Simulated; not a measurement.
Reactions of `C[O][Al]([OH])[O][SiH3]`.

Program: an electronic-structure code. Geometries: PBE0-D4/def2-TZVP. ΔE: electronic, gas phase. CBS: MP2 limit from def2 TZ/QZ plus the TZ coupled-cluster correction, frozen cores. This one scheme is used for every species. DFT in def2-TZVPP. No spin–orbit coupling; open shells (•) take unrestricted orbitals. Elements past krypton have def2 core potentials. For Br, In, Se outer-core shells are correlated without core-valence functions, which leaves a few kJ/mol of doubt a bond. Scalar relativity is left out up to krypton. Each species was taken in one conformer, which may not be the lowest.

```csv
reaction,PBE-D4 (eV),ωB97M-V (eV),PBE0-D4 (eV),HF/CBS(def2) (eV)
`C[O][Al]([OH])[O][SiH3]` + `O[SiH2]S[SiH2]Cl` → `CO[SiH2]S[SiH2]Cl` + `[OH][Al]([OH])[O][SiH3]`,-0.01,-0.02,-0.01,0.04
`C[O][Al]([OH])[O][SiH3]` + HBr → `[OH][Al]([Br])[O][SiH3]` + CH₃OH,-0.32,-0.30,-0.35,-0.31
`C[O][Al]([OH])[O][SiH3]` + `OC(O)(O)Cl` → `C[O][Al]([OH])[Cl]` + `OC(O)(O)O[SiH3]`,-0.22,-0.34,-0.31,-0.39
`C[O][Al]([OH])[O][SiH3]` + `[F][In]([O][SiH3])[O][SiH3]` → `C[O][Al]([OH])[F]` + `[SiH3][O][In]([O][SiH3])[O][SiH3]`,-0.12,-0.12,-0.13,-0.08
`C[O][Al]([OH])[O][SiH3]` + `BNCC` → `BN([SiH3])CC` + `C[O][Al]([OH])[OH]`,0.71,0.77,0.75,1.03
`C[O][Al]([OH])[O][SiH3]` + HCl → `C[O][Al]([OH])[Cl]` + `O[SiH3]`,-0.11,-0.06,-0.10,0.01
`C[O][Al]([OH])[O][SiH3]` + `[SiH3][SeH]` → `C[Se][SiH3]` + `[OH][Al]([OH])[O][SiH3]`,-0.56,-0.54,-0.55,-0.39
`C[O][Al]([OH])[O][SiH3]` → `[CH2]` (triplet) + `[OH][Al]([OH])[O][SiH3]`,3.97,3.93,3.88,2.50
`C[O][Al]([OH])[O][SiH3]` → `[OH][Al][O][SiH3]`• + `C[O]`•,4.73,5.14,4.80,3.81
`C[O][Al]([OH])[O][SiH3]` + `C[N](C)[In]([Cl])[Cl]` → `C[O][Al]([O][SiH3])[N](C)C` + `[OH][In]([Cl])[Cl]`,0.31,0.36,0.34,0.39
```

Question: Give the CCSD(T)/CBS values in the same order. (Best estimate.)

Answer: The calculation gave: -0.03, -0.32, -0.32, -0.20, 0.76, -0.03, -0.59, 3.86, 5.23, 0.44 eV.

Largest T1 diagnostic: 0.019, for `C[O]`•.

Wall-clock times of runs on species here (2 to 20 atoms): PBE-D4/def2-TZVPP single point (26 runs), 0.25 to 10 s each on 2 to 4 threads, plus one NVIDIA H100 GPU for 6 of the runs; PBE0-D4/def2-TZVP vibrational analysis (20 runs), 1.5 s to 7.2 min each on 2 to 4 threads, plus one NVIDIA H100 GPU for 3 of the runs. They ran on various AMD EPYC, Arm Neoverse and Intel Xeon processors (where recorded). Some hosts and some GPUs were shared, so the times are rough. The program was a development build.
